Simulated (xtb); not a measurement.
Someone meant to run GFN2-xTB (xtb 6.7.1) on BN (SMILES [B]=[N]), triplet, at a GFN2-xTB geometry, atoms displaced at random by about 0.06 Å a coordinate.

The xtb input:
```
$ xtb mol.xyz --gfn 2 --chrg 0 --uhf 2 --opt --iterations 3 --json

# file mol.xyz
2

B      0.02199945    -0.00659552    -0.64650952
N     -0.00884371    -0.01641566     0.57635191
```

The log (banner, timings and long lists left out):

```
          :  -> SCF convergence          0.1000000E-05 Eh   :
          :  -> wf. convergence          0.1000000E-03 e    :
          :  Broyden damping             0.4000000          :
          :  net charge                          0          :
          :  unpaired electrons                  2          :
          ...................................................

 iter      E             dE          RMSdq      gap      omega  full diag
   1     -3.9278372 -0.392784E+01  0.172E+01    4.09       0.0  T
   2     -3.9038733  0.239638E-01  0.936E+00    3.78       1.0  T
   3     -3.9686140 -0.647407E-01  0.888E+00    4.35       1.0  T

   *** convergence criteria cannot be satisfied within 3 iterations ***

         #    Occupation            Energy/Eh            Energy/eV
      -------------------------------------------------------------
         1        2.0000           -0.6021352             -16.3849
         2        1.9955           -0.4550711             -12.3831
         3        1.9955           -0.4550711             -12.3831
         4        1.0089           -0.4454571             -12.1215
         5        1.0000           -0.3556122              -9.6767 (HOMO)
         6                         -0.1956651              -5.3243 (LUMO)
         7                         -0.1956651              -5.3243
         8                          0.7687102              20.9177
ERROR STOP

Error termination. Backtrace:
      -------------------------------------------------------------
                  HL-Gap            0.1599471 Eh            4.3524 eV
             Fermi-level           -0.3627857 Eh           -9.8719 eV

 transition dipole moment (au) for excitation:           4           5
     X       Y       Z
  -0.0355  -0.0113   1.4083  total (au/Debye):    1.409   3.581
 dE (eV)             :    2.445
 oscillator strength :  0.16811E+00

########################################################################
[ERROR] Program stopped due to fatal error
-3- Single point calculation terminated
-2- xtb_calculator_singlepoint: Electronic structure method terminated
-1- scf: Self consistent charge iterator did not converge
########################################################################

abnormal termination of xtb
```

Problem. Diagnose this run.

Solution. --iterations 3 is too few SCF cycles. The run doesn't converge: `-1- scf: Self consistent charge iterator did not converge`. Mend: leave the default.
```diff
-$ xtb mol.xyz --gfn 2 --chrg 0 --uhf 2 --opt --iterations 3 --json
+$ xtb mol.xyz --gfn 2 --chrg 0 --uhf 2 --opt --json
```
The mended run converges to -3.93228 Eh.
